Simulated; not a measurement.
The gradient vanishes at this geometry of C4H11Ge.

```xyz
16

C     -1.2795    -0.8607    -1.5327
C     -0.3030    -0.0306    -0.7719
C     -0.9224     1.2967    -0.3190
C      0.2510    -0.8521     0.4267
Ge     1.7324     0.0056     1.4323
H     -2.3484    -0.7950    -1.3212
H     -0.9384    -1.6641    -2.1869
H      0.5562     0.1919    -1.4329
H     -1.3053     1.8633    -1.1794
H     -1.7641     1.1162     0.3686
H     -0.1931     1.9308     0.2062
H     -0.5627    -1.0759     1.1350
H      0.6349    -1.8203     0.0704
H      2.4331    -1.0463     2.3294
H      2.7738     0.5807     0.4367
H      1.2353     1.1597     2.3387
```
Charge 0, spin multiplicity 2.

### Question
Is this stationary point a minimum or a saddle point for PBE/def2-TZVP, unrestricted? Give the evidence from the Hessian.

### Answer
Minimum. Modes (cm⁻¹): 64, 110, 123, 156, 233, 274 (the lowest ones). At this point <S²> = 0.75.
